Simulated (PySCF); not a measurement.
**Distorted geometries of [Bi(CN)2]+**

[Bi(CN)2]+ (singlet). PySCF 2.14.0, RKS TPSS, Bi def2-SVP with ECP60, C def2-SVP, N def2-SVP; non-relativistic Hamiltonian with scalar-relativistic core potentials where named; density fitting; no spin-orbit coupling. Relaxed geometry:

```xyz
5

Bi    0.6586    1.2882    0.0000
C    -0.0362   -0.0707    1.5776
N    -0.3809   -0.7449    2.4813
C    -0.0362   -0.0707   -1.5776
N    -0.3809   -0.7449   -2.4813
```

Order these distorted geometries by energy above the relaxed one, lowest first.
A.
```xyz
5

Bi    0.7291    1.4902   -0.1864
C    -0.2057   -0.0532    1.4221
N    -0.4450   -0.9589    2.4968
C    -0.0644    0.0234   -1.3391
N    -0.1894   -0.8446   -2.3934
```
B.
```xyz
5

Bi    0.6981    1.2738   -0.0037
C    -0.0432   -0.1026    1.5378
N    -0.3994   -0.7492    2.4902
C    -0.0715   -0.0820   -1.5777
N    -0.3595   -0.6830   -2.4466
```
C.
```xyz
5

Bi    0.7037    1.3411    0.0145
C    -0.1531   -0.2172    1.5548
N    -0.2873   -0.5176    2.3412
C     0.0538   -0.1155   -1.4350
N    -0.4925   -0.8338   -2.4756
```

B (0.51 eV), A (3.95 eV), C (14.43 eV).

Which forces (eV/Å) act in the one that lies 0.51 eV up?


```
Bi  -0.21 -0.37 -0.19
C   -0.68 -1.21  2.08
N    0.73  1.32 -2.02
C    3.37  6.92  9.64
N   -3.22 -6.65 -9.51
```
Forces carry noise of the integration grid, about 0.01 to 0.03 eV/Å.

No frequency check is given that shows the relaxed geometry to be a minimum.

Timing: 4 timed runs behind this (inputs of 5 atoms) took 2.4 to 46 s of wall time each, on 2 threads of AMD EPYC 9R45 (Zen 5). The hosts were shared, so the times are rough.
